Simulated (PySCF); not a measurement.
H$_{2}$ClInS$_{2}$, singlet, geometry from GFN2-xTB (such geometries of metal compounds can be far from the true shape) (all electrons, no relativity); PySCF with CASSCF(2,4)/STO-3G.

A correct input:

Input for PySCF:
```python
from pyscf import gto, scf, mcscf
import numpy

mol = gto.M(
    atom='''
In    0.04129016   -0.00009956    0.00319307
Cl    2.32732412   -0.00561170    0.17997795
S    -1.31590541   -0.26144341    2.00349845
H    -2.45526956   -0.25920646    1.31555152
S    -0.99096402    0.26700579   -2.18189459
H    -2.22254753    0.27048573   -1.67729912
''',
    basis='sto-3g',
    verbose=4,
)

mf = scf.RHF(mol)
mf.kernel()
mc = mcscf.CASSCF(mf, 4, 2)
mc.fix_spin_(ss=0.0)
mc.kernel()
occ = numpy.linalg.eigvalsh(mc.fcisolver.make_rdm1(mc.ci, mc.ncas, mc.nelecas))[::-1]
ss = mc.fcisolver.spin_square(mc.ci, mc.ncas, mc.nelecas)[0]
print('natural occupations', occ.round(4), ' <S^2>', round(ss, 4))
```

It converges to -6925.15694 Eh.

Edit:
```diff
 mf.kernel()
-mc = mcscf.CASSCF(mf, 4, 2)
+mc = mcscf.CASSCF(mf, 2, 4)
 mc.fix_spin_(ss=0.0)
```

Task: Predict the outcome of the edited job.

Result: The numbers of orbitals and electrons are swapped; PySCF takes orbitals first. The run ends without an error, but with the wrong result: -6925.14634 Eh against -6925.15694 Eh for the correct input (6.65 kcal/mol).

Edit:
```diff
 mc.fix_spin_(ss=0.0)
+mc.max_cycle_macro = 1
 mc.kernel()
```

Task: What does the program do after this edit?

Result: max_cycle_macro is too small. The run doesn't converge: `1-step CASSCF not converged,   1 macro ( 21 JK   4 micro) steps`.

Edit:
```diff
 mf.kernel()
-mc = mcscf.CASSCF(mf, 4, 2)
+mc = mcscf.CASSCF(mf, 4, 3)
 mc.fix_spin_(ss=0.0)
```

Task: What does the program do after this edit?

Result: The active electrons leave an odd number for the core. The run stops with an error: `AssertionError`.
